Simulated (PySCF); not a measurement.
**Polarisability and C₆ of Ra²⁺ (radium, charge +2)**

[Rn], closed-shell 1S. Calculation: PySCF 2.14, in aug-cc-pVDZ-X2C (9s8p6d1f, 70 functions); scalar relativity by spin-free X2C-1e. Coupled (time-dependent) response in atomic units; α is the mean over directions. A double-zeta set is small for polarisabilities.

| method | mean α (bohr³) | C₆ (like pair) | S(−4) |
| --- | --- | --- | --- |
| r2SCAN0 | 11.90 | 84.23 | 19.34 |

S(−4) is the Cauchy moment in α(ω) = α(0) + S(−4) ω² + …

α(iu) at r2SCAN0:

```json
{"u (hartree)": "0", "α(iu) (bohr³)": "11.90"}
{"u (hartree)": "0.0500", "α(iu) (bohr³)": "11.85"}
{"u (hartree)": "0.100", "α(iu) (bohr³)": "11.71"}
{"u (hartree)": "0.200", "α(iu) (bohr³)": "11.18"}
{"u (hartree)": "0.300", "α(iu) (bohr³)": "10.39"}
{"u (hartree)": "0.500", "α(iu) (bohr³)": "8.490"}
{"u (hartree)": "0.750", "α(iu) (bohr³)": "6.273"}
{"u (hartree)": "1.00", "α(iu) (bohr³)": "4.604"}
{"u (hartree)": "1.50", "α(iu) (bohr³)": "2.625"}
{"u (hartree)": "2.00", "α(iu) (bohr³)": "1.643"}
{"u (hartree)": "3.00", "α(iu) (bohr³)": "0.7963"}
{"u (hartree)": "5.00", "α(iu) (bohr³)": "0.3019"}
```

A single London oscillator, α(iu) = α/(1 + u²/ω²), gives C₆ = (3/4) ω α². Matching the computed C₆ needs ω = 4 × 84.23 / (3 × 11.90²) = 0.793 hartree.

For an ion, C₆ is the dispersion term alone; charge-induced terms of lower order in 1/R come first.

Spin-orbit coupling, which splits the p, d and f shells strongly at this Z, is absent.

The PySCF run behind this took 29 s of wall time on one thread of Arm Neoverse V2. The host was shared with other jobs. Work shared with other runs, such as the integrals, isn't counted.
